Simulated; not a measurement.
Sc, 21 electrons, occupied as [Ar] 3d1 4s1 5s1 (not the ground configuration). All-electron calculation, scalar-relativistic Kohn-Sham, LDA (Slater exchange, Perdew-Wang correlation), spin-polarised, spherical densities, finite nucleus; open shells are filled with parallel spins first; Fermi nuclear charge, rms radius 3.5459 fm. Program: a radial shooting solver on a logarithmic mesh with Libxc functionals.

X-ray form factor f0, the Fourier transform of the density (f0(0) = 21):

sin(theta)/lambda (1/angstrom)  f0 (electrons)
0.05                                    19.598
0.1                                     18.194
0.15                                    16.714
0.2                                     15.175
0.25                                    13.736
0.3                                     12.420
0.4                                     10.237
0.5                                      8.702
0.6                                      7.688
0.8                                      6.446
1                                        5.480
1.25                                     4.330
1.5                                      3.344
2                                        2.092

Time and hardware: the calculation behind this took 0.13 s (wall time) on one thread (processor not recorded).
